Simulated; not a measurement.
`[BH2][AlH][CH2]OC` + `CCO` → `BOCC` + `CO[CH2][AlH2]`  (cleavage of the B–Al bond)

Gas-phase electronic energies from the program, PBE0-D4/def2-TZVP geometries. CCSD(T)/CBS is the MP2 limit (def2-TZVPP, def2-QZVPP) plus CCSD(T) − MP2 in def2-TZVPP, frozen cores. DFT in def2-TZVPP. One conformer a species, not always the lowest.

| level | ΔE (kJ/mol) |
| --- | --- |
| ωB97M-V | -191.5 |
| PBE-QIDH | -185.9 |
| BHLYP | -206.3 |
| CAM-B3LYP | -202.9 |
| HF/def2-SVP | -234.8 |
| CCSD/def2-TZVPP | -194.9 |
| MP2/def2-QZVPP | -198.1 |
| SCS-MP2/def2-QZVPP | -203.9 |

What does CCSD(T)/CBS give? (An estimate is asked.)

Computed: -188.5 kJ/mol. The listed levels differ from it by -3.0, 2.6, -17.8, -14.4, -46.3, -6.4, -9.6, -15.4 kJ/mol.

Largest T1 diagnostic among the species: 0.014.

From PBE to PBE0 (25 % exact exchange), in def2-TZVPP and without D4, ΔE moves by −11.2 kJ/mol. In def2-TZVPP, CCSD(T) changes the Hartree–Fock value by +37.4 kJ/mol (the triples alone add +5.0 kJ/mol) and MP2 changes it by +28.8 kJ/mol.

CCSD(T)/CBS has its own doubt, a few kJ/mol and more with outer-core shells, so smaller differences from it don't rank the levels.

Wall times of runs on species here (9 to 13 atoms): PBE0-D4/def2-TZVPP single point (4 runs), 1.2 to 4.2 s each; PBE0-D4/def2-TZVP vibrational analysis (4 runs), 63 s to 3.2 min each. They ran on 2 to 4 threads of AMD EPYC 9R45 or Arm Neoverse V1 (where recorded). Some hosts were shared, and the program was a development build.
